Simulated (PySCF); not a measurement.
An unknown gives this computed stick spectrum. Method: TDDFT PBE0/def2-SVPD, vertical, gas phase, core orbitals frozen in the response (PySCF). Geometries: GFN2-xTB, one conformer each.

```json
{"state": "S1", "λ (nm)": "343.7", "f": "0.0001"}
{"state": "S2", "λ (nm)": "266.4", "f": "0.015"}
{"state": "S3", "λ (nm)": "225.8", "f": "0.0034"}
{"state": "S4", "λ (nm)": "210.4", "f": "0.020"}
{"state": "S5", "λ (nm)": "201.5", "f": "0.017"}
{"state": "S6", "λ (nm)": "200.7", "f": "0.032"}
{"state": "S7", "λ (nm)": "196.9", "f": "0.166"}
{"state": "S8", "λ (nm)": "193.1", "f": "0.015"}
```

Triplets computed (Tamm–Dancoff): 2.98, 3.99, 4.29 eV.

Orbital energies (eV): HOMO-3 -9.23, HOMO-2 -9.10, HOMO-1 -7.71, HOMO -7.65, LUMO -2.15, LUMO+1 -0.56, LUMO+2 -0.14.

**Question.** Which candidate is it?
A. `CSc1cnn(C)n1`
B. `C=CC[Si@@H]1CC(C#N)=N1`
C. `CN(C)c1cnns1`
D. `c1c(c(C)cpc1)C#N`

**Answer.** B. Its S1, at 3.61 eV, is the lowest among the candidates; the nearest of the others has S1 at 4.37 eV. S1 is HOMO→LUMO (82%), HOMO-1→LUMO (17%). Löwdin shares by element: HOMO nitrogen 50% or more, carbon 17% or more, silicon 9% (atoms not listed hold the other 24%); LUMO nitrogen 48%, carbon 40% or more. At the same level the other candidates give, for their lowest levels:
- `CN(C)c1cnns1`: 284 nm (f 0.002); 257 nm (f 0.177); 253 nm (f 0.004); 229 nm (f 0.019); 219 nm (f 0.028); T1 3.34 eV; HOMO -6.38, LUMO -0.85 eV
- `Cc1cpccc1C#N`: 271 nm (f 0.044); 271 nm (f 0.014); 260 nm (f 0.246); 225 nm (f 0.000); 217 nm (f 0.000); T1 2.90 eV; HOMO -7.55, LUMO -2.47 eV
- `CSc1cnn(C)n1`: 238 nm (f 0.108); 237 nm (f 0.006); 208 nm (f 0.005); 199 nm (f 0.016); 197 nm (f 0.168); T1 4.09 eV; HOMO -6.22, LUMO -0.17 eV

The values belong to the conformer `[CH2:1]=[CH:2][CH2:3][Si@@H:4]1[CH2:5][C:6]([C:7]#[N:8])=[N:9]1`: C1–C2–C3–Si4 -106°, C2–C3–Si4–C5 40°.

Time and hardware: 4 timed runs behind this (TDDFT PBE0/def2-SVPD; inputs of 15 to 17 atoms) took 43 s to 2.7 min of wall time each, on one thread of Arm Neoverse V1 or Intel Xeon Platinum 8488C (where recorded). Some hosts were shared, so the times are rough.
